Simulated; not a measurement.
Species: PSi28H36 nanodot (central Si replaced) (charge 0, multiplicity 2).

All values below come from PBE-D3(BJ)/def2-SVP. No frequencies were computed at this level.

Input:
```yaml
crystal:
  periodic: [false, false, false]
  atoms:
    - { symbol: P, position_ang: [-0.041016, 0.041234, 0.006476] }
    - { symbol: Si, position_ang: [-1.46049, -1.41192, 1.379393] }
    - { symbol: Si, position_ang: [-1.400255, 1.399717, -1.477229] }
    - { symbol: Si, position_ang: [1.747384, -1.747299, -1.945743] }
    - { symbol: Si, position_ang: [1.41245, 1.461806, 1.380863] }
    - { symbol: Si, position_ang: [-2.856921, -2.654999, -0.002243] }
    - { symbol: Si, position_ang: [-2.653096, -0.10607, -2.73752] }
    - { symbol: Si, position_ang: [-2.715375, 0.048173, 2.717917] }
    - { symbol: Si, position_ang: [-2.707793, 2.705971, -0.012867] }
    - { symbol: Si, position_ang: [-0.113499, -3.096194, -2.560763] }
    - { symbol: Si, position_ang: [0.053905, -2.733862, 2.574984] }
    - { symbol: Si, position_ang: [0.105798, 2.65351, -2.736459] }
    - { symbol: Si, position_ang: [-0.049611, 2.715721, 2.71885] }
    - { symbol: Si, position_ang: [2.81922, -2.819868, -0.15949] }
    - { symbol: Si, position_ang: [3.096139, 0.114016, -2.559826] }
    - { symbol: Si, position_ang: [2.734928, -0.053462, 2.575253] }
    - { symbol: Si, position_ang: [2.654997, 2.85831, -0.00184] }
    - { symbol: Si, position_ang: [-4.203285, -1.399579, -1.494099] }
    - { symbol: Si, position_ang: [-4.125343, 1.522901, 1.490481] }
    - { symbol: Si, position_ang: [-1.827668, -4.293237, -1.373483] }
    - { symbol: Si, position_ang: [-1.426206, -1.701362, -3.975834] }
    - { symbol: Si, position_ang: [-1.509533, 1.508221, 4.152411] }
    - { symbol: Si, position_ang: [-1.525344, 4.124102, 1.490322] }
    - { symbol: Si, position_ang: [1.502039, -4.114973, 1.308455] }
    - { symbol: Si, position_ang: [1.500554, -1.5001, 3.996879] }
    - { symbol: Si, position_ang: [1.701749, 1.427501, -3.974839] }
    - { symbol: Si, position_ang: [1.398647, 4.204384, -1.49338] }
    - { symbol: Si, position_ang: [4.114828, -1.502257, 1.307635] }
    - { symbol: Si, position_ang: [4.293237, 1.828125, -1.372659] }
    - { symbol: H, position_ang: [-3.512251, -3.183848, 1.234304] }
    - { symbol: H, position_ang: [-3.297196, 1.027422, -3.469632] }
    - { symbol: H, position_ang: [-3.408012, -1.078192, 3.399405] }
    - { symbol: H, position_ang: [-3.420623, 3.419027, -1.104269] }
    - { symbol: H, position_ang: [0.584627, -4.028405, -3.502984] }
    - { symbol: H, position_ang: [-1.042618, -3.447459, 3.289441] }
    - { symbol: H, position_ang: [-1.027514, 3.297766, -3.46873] }
    - { symbol: H, position_ang: [1.07572, 3.409732, 3.400666] }
    - { symbol: H, position_ang: [3.72434, -3.724635, -0.921205] }
    - { symbol: H, position_ang: [4.028653, -0.58344, -3.502303] }
    - { symbol: H, position_ang: [3.449244, 1.042673, 3.28957] }
    - { symbol: H, position_ang: [3.183772, 3.51392, 1.234638] }
    - { symbol: H, position_ang: [-4.863866, -2.3504, -2.408977] }
    - { symbol: H, position_ang: [-5.342526, -0.675882, -0.902363] }
    - { symbol: H, position_ang: [-5.299872, 0.868897, 0.888184] }
    - { symbol: H, position_ang: [-4.730073, 2.48137, 2.436571] }
    - { symbol: H, position_ang: [-2.932851, -4.976839, -2.079514] }
    - { symbol: H, position_ang: [-1.265079, -5.395633, -0.56368] }
    - { symbol: H, position_ang: [-2.438713, -2.465938, -4.727998] }
    - { symbol: H, position_ang: [-0.656443, -1.034869, -5.043839] }
    - { symbol: H, position_ang: [-2.455423, 2.454315, 4.775328] }
    - { symbol: H, position_ang: [-0.868449, 0.867913, 5.315004] }
    - { symbol: H, position_ang: [-2.483771, 4.728152, 2.436875] }
    - { symbol: H, position_ang: [-0.871944, 5.299092, 0.888219] }
    - { symbol: H, position_ang: [0.798422, -5.213902, 0.62304] }
    - { symbol: H, position_ang: [2.36368, -4.810994, 2.284531] }
    - { symbol: H, position_ang: [0.832572, -0.831252, 5.128935] }
    - { symbol: H, position_ang: [2.432275, -2.43108, 4.660454] }
    - { symbol: H, position_ang: [1.03561, 0.658382, -5.043516] }
    - { symbol: H, position_ang: [2.466818, 2.440411, -4.725993] }
    - { symbol: H, position_ang: [0.674888, 5.342945, -0.900491] }
    - { symbol: H, position_ang: [2.349419, 4.865659, -2.407816] }
    - { symbol: H, position_ang: [4.810622, -2.363325, 2.284376] }
    - { symbol: H, position_ang: [5.213847, -0.798954, 0.622106] }
    - { symbol: H, position_ang: [5.394928, 1.265637, -0.561746] }
    - { symbol: H, position_ang: [4.977348, 2.933224, -2.078238] }
basis:
  gaussian: { orbitals: def2-svp }
hamiltonian:
  xc: pbe
  dispersion: d3bj
relax:
  max_steps: 150
  f_tol: 0.02
scf:
  lower_state_search: light
magnetization:
  spin_polarized: true
  initial_magnetization: 1
```

Output:

```
[...]
these checks for a lower state are left out or cut short: starts, cluster_reference, orbital_swaps, neighbouring_geometries, increment
7783 factors; their error is unknown
mean field evaluation 64: about -230265.9428 eV, gradient 2.3e-5 eV
mean field -230265.94283699 eV, -8462.1173193976 hartree, gradient 2.9e-5 eV, S^2 0.752783; 0 other end points of the search recorded, 0 dependent functions left out
reference -230265.94293520 eV, -8462.1173230067 hartree; 222, 221 occupied and 480, 481 virtual orbitals, 7783 factors
relax step   3: F+E_penalty+E_count = -230271.20291417 eV  Δ(F+E_penalty+E_count) = -5.274e-1 eV  max|allowed force component| = 2.532e-1 eV/Å  Δτ_max = 0.1938 Å  (46 SCF iters, accepted)
these checks for a lower state are left out or cut short: starts, cluster_reference, orbital_swaps, neighbouring_geometries, increment
7783 factors; their error is unknown
mean field -230266.09561432 eV, -8462.1229338609 hartree, gradient 2.9e-5 eV, S^2 0.752164; 0 other end points of the search recorded, 0 dependent functions left out
reference -230266.09571259 eV, -8462.1229374721 hartree; 222, 221 occupied and 480, 481 virtual orbitals, 7783 factors
relax step   4: F+E_penalty+E_count = -230271.39252690 eV  Δ(F+E_penalty+E_count) = -1.896e-1 eV  max|allowed force component| = 2.170e-1 eV/Å  Δτ_max = 0.2000 Å  (44 SCF iters, accepted)
these checks for a lower state are left out or cut short: starts, cluster_reference, orbital_swaps, neighbouring_geometries, increment
7783 factors; their error is unknown
mean field -230266.18083970 eV, -8462.1260658356 hartree, gradient 1.3e-5 eV, S^2 0.751786; 0 other end points of the search recorded, 0 dependent functions left out
reference -230266.18093817 eV, -8462.1260694545 hartree; 222, 221 occupied and 480, 481 virtual orbitals, 7783 factors
relax step   5: F+E_penalty+E_count = -230271.47755723 eV  Δ(F+E_penalty+E_count) = -8.503e-2 eV  max|allowed force component| = 3.090e-1 eV/Å  Δτ_max = 0.1954 Å  (47 SCF iters, accepted)
these checks for a lower state are left out or cut short: starts, cluster_reference, orbital_swaps, neighbouring_geometries, increment
7783 factors; their error is unknown
mean field -230266.32438573 eV, -8462.1313410550 hartree, gradient 2.4e-5 eV, S^2 0.752345; 0 other end points of the search recorded, 0 dependent functions left out
reference -230266.32448429 eV, -8462.1313446770 hartree; 222, 221 occupied and 480, 481 virtual orbitals, 7783 factors
relax step   6: F+E_penalty+E_count = -230271.58938541 eV  Δ(F+E_penalty+E_count) = -1.118e-1 eV  max|allowed force component| = 1.180e-1 eV/Å  Δτ_max = 0.1999 Å  (44 SCF iters, accepted)
these checks for a lower state are left out or cut short: starts, cluster_reference, orbital_swaps, neighbouring_geometries, increment
7783 factors; their error is unknown
mean field evaluation 96: about -230266.3738 eV, gradient 2.6e-5 eV
mean field -230266.37378828 eV, -8462.1331565654 hartree, gradient 2.7e-5 eV, S^2 0.752893; 0 other end points of the search recorded, 0 dependent functions left out
reference -230266.37388663 eV, -8462.1331601797 hartree; 222, 221 occupied and 480, 481 virtual orbitals, 7783 factors
relax step   7: F+E_penalty+E_count = -230271.63294928 eV  Δ(F+E_penalty+E_count) = -4.356e-2 eV  max|allowed force component| = 2.724e-1 eV/Å  Δτ_max = 0.1923 Å  (43 SCF iters, accepted)
these checks for a lower state are left out or cut short: starts, cluster_reference, orbital_swaps, neighbouring_geometries, increment
7783 factors; their error is unknown
mean field -230266.38873317 eV, -8462.1337057799 hartree, gradient 2.2e-5 eV, S^2 0.752860; 0 other end points of the search recorded, 0 dependent functions left out
reference -230266.38883133 eV, -8462.1337093872 hartree; 222, 221 occupied and 480, 481 virtual orbitals, 7783 factors
relax step   8: F+E_penalty+E_count = -230271.65963632 eV  Δ(F+E_penalty+E_count) = -2.669e-2 eV  max|allowed force component| = 1.284e-1 eV/Å  Δτ_max = 0.0396 Å  (39 SCF iters, accepted)
these checks for a lower state are left out or cut short: starts, cluster_reference, orbital_swaps, neighbouring_geometries, increment
7783 factors; their error is unknown
mean field -230266.38153831 eV, -8462.1334413737 hartree, gradient 1.7e-5 eV, S^2 0.752887; 0 other end points of the search recorded, 0 dependent functions left out
reference -230266.38163635 eV, -8462.1334449766 hartree; 222, 221 occupied and 480, 481 virtual orbitals, 7783 factors
relax step   9: F+E_penalty+E_count = -230271.67389725 eV  Δ(F+E_penalty+E_count) = -1.426e-2 eV  max|allowed force component| = 5.265e-2 eV/Å  Δτ_max = 0.0506 Å  (41 SCF iters, accepted)
these checks for a lower state are left out or cut short: starts, cluster_reference, orbital_swaps, neighbouring_geometries, increment
7783 factors; their error is unknown
mean field -230266.38144937 eV, -8462.1334381053 hartree, gradient 2.6e-5 eV, S^2 0.752852; 0 other end points of the search recorded, 0 dependent functions left out
reference -230266.38154741 eV, -8462.1334417081 hartree; 222, 221 occupied and 480, 481 virtual orbitals, 7783 factors
relax step  10: F+E_penalty+E_count = -230271.67684542 eV  Δ(F+E_penalty+E_count) = -2.948e-3 eV  max|allowed force component| = 3.925e-2 eV/Å  Δτ_max = 0.0220 Å  (40 SCF iters, accepted)
these checks for a lower state are left out or cut short: starts, cluster_reference, orbital_swaps, neighbouring_geometries, increment
7783 factors; their error is unknown
mean field -230266.38132399 eV, -8462.1334334975 hartree, gradient 2.4e-5 eV, S^2 0.752872; 0 other end points of the search recorded, 0 dependent functions left out
reference -230266.38142209 eV, -8462.1334371027 hartree; 222, 221 occupied and 480, 481 virtual orbitals, 7783 factors
relax step  11: F+E_penalty+E_count = -230271.67749860 eV  Δ(F+E_penalty+E_count) = -6.532e-4 eV  max|allowed force component| = 3.003e-2 eV/Å  Δτ_max = 0.0325 Å  (39 SCF iters, accepted)
these checks for a lower state are left out or cut short: starts, cluster_reference, orbital_swaps, neighbouring_geometries, increment
7783 factors; their error is unknown
mean field evaluation 128: about -230266.3850 eV, gradient 2.7e-1 eV
mean field -230266.38539426 eV, -8462.1335830771 hartree, gradient 1.4e-5 eV, S^2 0.752877; 0 other end points of the search recorded, 0 dependent functions left out
reference -230266.38549238 eV, -8462.1335866831 hartree; 222, 221 occupied and 480, 481 virtual orbitals, 7783 factors
relax step  12: F+E_penalty+E_count = -230271.67898252 eV  Δ(F+E_penalty+E_count) = -1.484e-3 eV  max|allowed force component| = 1.380e-2 eV/Å  Δτ_max = 0.0137 Å  (39 SCF iters, accepted)
7783 factors; their error is unknown
mean field evaluation 160: about -230264.5046 eV, gradient 6.9e0 eV
mean field -230266.38539426 eV, -8462.1335830771 hartree, gradient 1.4e-5 eV, S^2 0.752877; 5 other end points of the search recorded, 0 dependent functions left out
reference -230266.38549238 eV, -8462.1335866831 hartree; 222, 221 occupied and 480, 481 virtual orbitals, 7783 factors
Total energy: -230271.67908065 eV, -8462.3281224638 hartree
Atom 0 at    -0.008085     0.008118    -0.191454 Å, force     0.009859    -0.009639     0.013799 eV/Å
Atom 1 at    -1.297639    -1.282221     1.202773 Å, force    -0.001440     0.002329    -0.011238 eV/Å
Atom 2 at    -1.514036     1.513833    -1.256656 Å, force    -0.010962     0.010939     0.004226 eV/Å
Atom 3 at     1.522931    -1.522401    -1.212216 Å, force     0.008329    -0.008361    -0.011967 eV/Å
Atom 4 at     1.281800     1.297810     1.203101 Å, force    -0.002470     0.001297    -0.011342 eV/Å
Atom 5 at    -2.707979    -2.673445    -0.078392 Å, force    -0.000798    -0.002136     0.004111 eV/Å
Atom 6 at    -2.725596     0.061644    -2.665068 Å, force    -0.002850     0.002654     0.000967 eV/Å
Atom 7 at    -2.690138     0.044403     2.572081 Å, force    -0.006867     0.000500     0.004868 eV/Å
Atom 8 at    -2.907680     2.906872     0.028142 Å, force    -0.008841     0.008823     0.000266 eV/Å
Atom 9 at     0.078732    -2.747555    -2.617811 Å, force    -0.000052    -0.000997     0.001767 eV/Å
Atom 10 at     0.036994    -2.689010     2.551698 Å, force     0.005642     0.004042     0.002352 eV/Å
Atom 11 at    -0.061938     2.726020    -2.664625 Å, force    -0.002709     0.002778     0.001012 eV/Å
Atom 12 at    -0.045378     2.689853     2.572336 Å, force    -0.000496     0.006875     0.004853 eV/Å
Atom 13 at     2.928686    -2.928032     0.046316 Å, force    -0.003749     0.003756     0.002448 eV/Å
Atom 14 at     2.747902    -0.077721    -2.617469 Å, force     0.000968     0.000043     0.001786 eV/Å
Atom 15 at     2.688676    -0.036711     2.552043 Å, force    -0.004011    -0.005631     0.002373 eV/Å
Atom 16 at     2.672911     2.708600    -0.077682 Å, force     0.002113     0.000760     0.004080 eV/Å
Atom 17 at    -4.122369    -1.420957    -1.484825 Å, force     0.007327    -0.004510    -0.002283 eV/Å
Atom 18 at    -4.161177     1.537289     1.478179 Å, force     0.003631    -0.004851    -0.003455 eV/Å
Atom 19 at    -1.448461    -4.112521    -1.453521 Å, force    -0.001130     0.003810    -0.002502 eV/Å
Atom 20 at    -1.402188    -1.443474    -3.923008 Å, force     0.004921     0.001974     0.000568 eV/Å
Atom 21 at    -1.471864     1.471075     3.993743 Å, force     0.001991    -0.002007    -0.003309 eV/Å
Atom 22 at    -1.538567     4.160585     1.478426 Å, force     0.004846    -0.003641    -0.003423 eV/Å
Atom 23 at     1.534382    -4.171405     1.478649 Å, force    -0.004897    -0.004529     0.000365 eV/Å
Atom 24 at     1.467271    -1.467460     3.967743 Å, force    -0.002220     0.002188     0.002963 eV/Å
Atom 25 at     1.443636     1.403128    -3.922565 Å, force    -0.001889    -0.004842     0.000613 eV/Å
Atom 26 at     1.420216     4.122938    -1.483990 Å, force     0.004595    -0.007320    -0.002310 eV/Å
Atom 27 at     4.171541    -1.533664     1.479033 Å, force     0.004499     0.004900     0.000374 eV/Å
Atom 28 at     4.112427     1.449561    -1.452783 Å, force    -0.003832     0.001172    -0.002521 eV/Å
Atom 29 at    -3.509742    -3.453697     0.938499 Å, force     0.003931    -0.002557    -0.000634 eV/Å
Atom 30 at    -3.540354     0.893210    -3.629050 Å, force     0.002496     0.000381    -0.001338 eV/Å
Atom 31 at    -3.496080    -0.952025     3.376961 Å, force    -0.000873    -0.000301     0.002146 eV/Å
Atom 32 at    -3.826500     3.825523    -0.750891 Å, force    -0.000850     0.000849    -0.003395 eV/Å
Atom 33 at     0.912046    -3.588656    -3.557400 Å, force    -0.001330     0.001443    -0.004032 eV/Å
Atom 34 at    -0.959102    -3.488376     3.363995 Å, force    -0.000251    -0.000122     0.002425 eV/Å
Atom 35 at    -0.893570     3.540730    -3.628590 Å, force    -0.000373    -0.002477    -0.001342 eV/Å
Atom 36 at     0.950712     3.496033     3.377392 Å, force     0.000315     0.000876     0.002164 eV/Å
Atom 37 at     3.847603    -3.846625    -0.733274 Å, force     0.000024    -0.000033     0.001700 eV/Å
Atom 38 at     3.589260    -0.910725    -3.557100 Å, force    -0.001427     0.001326    -0.004056 eV/Å
Atom 39 at     3.487733     0.959440     3.364574 Å, force     0.000117     0.000256     0.002462 eV/Å
Atom 40 at     3.452859     3.510370     0.939434 Å, force     0.002578    -0.003906    -0.000620 eV/Å
Atom 41 at    -4.771033    -2.365032    -2.468528 Å, force     0.001550     0.000355    -0.004522 eV/Å
Atom 42 at    -5.207807    -0.730340    -0.707464 Å, force    -0.007767     0.001103     0.005709 eV/Å
Atom 43 at    -5.285144     0.828104     0.773300 Å, force     0.002051     0.000833     0.001205 eV/Å
Atom 44 at    -4.765191     2.401994     2.560290 Å, force     0.002249    -0.001712    -0.003305 eV/Å
Atom 45 at    -2.379449    -4.749106    -2.457678 Å, force    -0.000150    -0.000962    -0.000735 eV/Å
Atom 46 at    -0.798250    -5.206821    -0.653721 Å, force     0.001097    -0.004519     0.004269 eV/Å
Atom 47 at    -2.386972    -2.433836    -4.504295 Å, force    -0.001184     0.000990    -0.000885 eV/Å
Atom 48 at    -0.712250    -0.773870    -5.078640 Å, force    -0.003872     0.001400     0.001105 eV/Å
Atom 49 at    -2.440517     2.439404     4.629461 Å, force    -0.000115     0.000114    -0.001773 eV/Å
Atom 50 at    -0.744603     0.743910     5.089343 Å, force     0.000436    -0.000417     0.000504 eV/Å
Atom 51 at    -2.403498     4.764279     2.560534 Å, force     0.001704    -0.002235    -0.003305 eV/Å
Atom 52 at    -0.829643     5.284809     0.773700 Å, force    -0.000818    -0.002048     0.001208 eV/Å
Atom 53 at     0.828021    -5.287401     0.758083 Å, force     0.002090     0.000609     0.002210 eV/Å
Atom 54 at     2.367784    -4.785463     2.579429 Å, force    -0.000558     0.002048    -0.003260 eV/Å
Atom 55 at     0.741394    -0.741936     5.065610 Å, force     0.000692    -0.000695     0.001026 eV/Å
Atom 56 at     2.436749    -2.436812     4.600792 Å, force    -0.000215     0.000222     0.001820 eV/Å
Atom 57 at     0.774333     0.713239    -5.078397 Å, force    -0.001423     0.003870     0.001095 eV/Å
Atom 58 at     2.433873     2.388221    -4.503545 Å, force    -0.000996     0.001165    -0.000901 eV/Å
Atom 59 at     0.729302     5.208082    -0.706483 Å, force    -0.001103     0.007756     0.005676 eV/Å
Atom 60 at     2.364210     4.772001    -2.467508 Å, force    -0.000351    -0.001541    -0.004523 eV/Å
Atom 61 at     4.785592    -2.367065     2.579818 Å, force    -0.002048     0.000550    -0.003255 eV/Å
Atom 62 at     5.287509    -0.826987     0.758733 Å, force    -0.000598    -0.002056     0.002212 eV/Å
Atom 63 at     5.206717     0.799460    -0.652878 Å, force     0.004504    -0.001092     0.004247 eV/Å
Atom 64 at     4.748997     2.380812    -2.456706 Å, force     0.000959     0.000146    -0.000740 eV/Å
Dipole moment:    -0.017369     0.017384     0.084637 e Å
```

Cost: roughly 80 core-minutes.
